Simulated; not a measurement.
Values are calculated unless marked as measured or tabulated.
How relativity changes the ionisation of the mendelevium ion Md3+ ([Rn] 5f12) to Md4+ ([Rn] 5f11). Spin-unpolarised spherical Kohn-Sham, PBE, point nucleus unless stated (finite: rms radius 5.8921 fm), a radial shooting solver on a logarithmic mesh with Libxc functionals. A level marked "c x" has the speed of light scaled by that factor and shares open shells by 2j + 1; other Dirac levels either fill j = l - 1/2 first or share by 2j + 1.

level,E(Md3+) (hartree),E(Md4+) (hartree),IE (eV),HOMO,<r> HOMO (bohr)
non-rel.,-32034.0301,-32032.0633,53.518,5f,0.9634
scalar-rel.,-35652.2581,-35650.6334,44.210,5f,1.032
"scalar-rel., finite nucleus",-35606.6651,-35605.0395,44.235,5f,1.032
"Dirac, 2j+1 shares",-35856.3011,-35854.6940,43.731,5f7/2,1.052
"Dirac, low j first",-35856.3725,-35854.8069,42.604,5f7/2,1.053
"Dirac, 2j+1 shares, finite nucleus",-35809.4083,-35807.8002,43.760,5f7/2,1.051
"Dirac, c x 1.5",-33421.2865,-33419.4787,49.193,5f7/2,0.9967
"Dirac, c x 5",-32145.6855,-32143.7329,53.132,5f7/2,0.9661

NIST Atomic Spectra Database: 40.0 eV (semi-empirical). The relativistic part of the total energy of Md3+ is -3775 hartree (Dirac, 2j+1 shares, finite nucleus), 12 % of the non-relativistic value. Spin polarisation and multiplet splitting of open shells are left out at every level.

Beside tabulated values, note that relativity, absent from the non-relativistic runs, is large for the heavy elements, and spin-unpolarised runs miss the spin-polarisation part of the exchange energy of open shells, and scalar-relativistic runs lack spin-orbit coupling.

Run times: 16 timed runs behind this needed 0.13 to 0.24 s of wall time each (median 0.21 s), on one thread (processor not recorded).
